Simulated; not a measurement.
The structure below was handed to an optimiser as a first guess. C5H5 (intended: SMILES [CH]1C=CC=C1), flat start with 0.12 A of noise.

```xyz
10

C      1.2579    -0.0593    -0.2008
C      0.4571     1.1498     0.1449
C     -0.8937     0.7187    -0.0324
C     -1.0070    -0.9269     0.0982
C      0.1108    -1.0272     0.1517
H      2.5689     0.0470    -0.1017
H      0.8164     2.4289    -0.0466
H     -2.0714     1.5118     0.0531
H     -2.0609    -1.4573    -0.1109
H      0.8218    -2.3855     0.0444
```
Charge 0, spin multiplicity 2.

**Question.** What does the optimisation end at, by B3LYP (VWN5)-D3(BJ)/def2-TZVP, unrestricted?

**Answer.** After 16 energy evaluations the energy has fallen by 199.6 kcal/mol and the intended bonds are there. The end point (Cs) is a planar, Jahn–Teller-distorted cyclopentadienyl radical with one small imaginary frequency, 62i cm⁻¹. The lowest imaginary mode moves mainly C3, C2, C4, H8, C1. The pattern of long and short bonds can travel round this ring (pseudorotation) at almost no cost in energy, so an imaginary frequency this small may be numerical and does not establish a real barrier.
A push of 0.2 Å along the imaginary mode, followed by re-optimisation, changes the energy by 0.00 kcal/mol: the same atoms are bonded, but the long and short bonds have moved round the ring. The end point (Cs): one imaginary frequency, 63i cm⁻¹. The lowest imaginary mode moves mainly C1, C5, C2, H6, C4.
A further push of 0.3 Å and re-optimisation change the energy by 0.00 kcal/mol and move the pattern again. The end point (Cs): one imaginary frequency, 66i cm⁻¹. The lowest imaginary mode moves mainly C4, C3, C5, H9, C2.
A last push of 0.4 Å and re-optimisation again change the energy by 0.00 kcal/mol and move the pattern. The end point (Cs): one imaginary frequency, 63i cm⁻¹. The lowest imaginary mode moves mainly C1, C5, C2, H6, C4.

Final geometry:
Distances (Å): C1–C2 1.439, C1–C5 1.428, C1–H6 1.081, C2–C3 1.363, C2–H7 1.078, C3–C4 1.479, C3–H8 1.080, C4–C5 1.369, C4–H9 1.080, C5–H10 1.078; angles (°): C2–C1–C5 109.0, C2–C1–H6 125.4, C5–C1–H6 125.6, C1–C2–C3 107.3, C1–C2–H7 125.6, C3–C2–H7 127.1, C2–C3–C4 108.1, C2–C3–H8 127.0, C4–C3–H8 124.9, C3–C4–C5 108.3, C3–C4–H9 124.9, C5–C4–H9 126.8, C1–C5–C4 107.3, C1–C5–H10 125.8, C4–C5–H10 127.0.

At the end point <S²> = 0.77. Bonds are judged by distance (1.2 times the sum of covalent radii, 1.32 for bridging hydrogen, 1.5 where pieces are held stiffly; atoms across a flat four-ring of two O, N, S or halogen bridges, and doubly bridged s-block atoms, are not joined).
